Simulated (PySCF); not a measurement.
C2H9AlClN (SMILES CNC.[AlH2][Cl]), singlet, at a GFN2-xTB geometry (such geometries of metal compounds can be far from the true shape); PBE0/6-31G run with PySCF.

This input is right and runs as meant.

PySCF was given this input:
```python
from pyscf import gto, scf, dft

mol = gto.M(
    atom='''
Al   -0.47371196   -0.77013455   -0.54030906
H     0.57268621   -1.91376648   -0.40828582
H    -1.95176524   -1.08915128   -0.16862574
Cl   -0.18453112    0.59829782   -2.02664434
C     1.38545896    0.71558661    1.17702625
N     0.00639818    0.24024414    1.20608605
C    -0.23362360   -0.65845707    2.32862288
H     1.68175779    1.17133757    2.12642065
H     2.03823102   -0.13209520    0.96667918
H     1.50082951    1.44098103    0.37289856
H    -0.61224954    1.04516762    1.30690055
H    -0.02559240   -0.18115368    3.29035190
H     0.40476702   -1.53304539    2.21384604
H    -1.26917915   -0.99207397    2.30028901
''',
    basis='6-31g',
    verbose=4,
)

mf = dft.RKS(mol)
mf.xc = 'pbe0'
mf.kernel()
```

It converges to -838.54247 Eh.

Edit:
```diff
 mf = dft.RKS(mol)
-mf.xc = 'pbe0'
+mf = mf.define_xc_('0.25*HF + 0.75*PBE, PBE', xctype='GGA')
 mf.kernel()
```

What does the program do after this edit?

The hybrid was given through define_xc_ with an HF term. The run ends without an error, but the exact-exchange term is dropped: -822.13069 Eh against -838.54247 Eh for the correct input.

Edit:
```diff
 mf = dft.RKS(mol)
-mf.xc = 'pbe0'
+mf.xc = '0.25*HF + 0.75*PBE + PBE'
 mf.kernel()
```

What does the program do after this edit?

The text has no comma between exchange and correlation. The run ends without an error, but with the wrong result: -906.66178 Eh against -838.54247 Eh for the correct input (-68.12 Eh). Signs: functional in use 0.25*HF + 0.75*PBE + PBE in place of pbe0.

Edit:
```diff
 mf = dft.RKS(mol)
-mf.xc = 'pbe0'
+mf.xc = '25*HF + 0.75*PBE, PBE'
 mf.kernel()
```

What does the program do after this edit?

Exact exchange was typed in per cent. The run ends without an error, but with the wrong result: -2672.16053 Eh against -838.54247 Eh for the correct input (-1833.62 Eh). Signs: functional in use 25*HF + 0.75*PBE, PBE in place of pbe0.
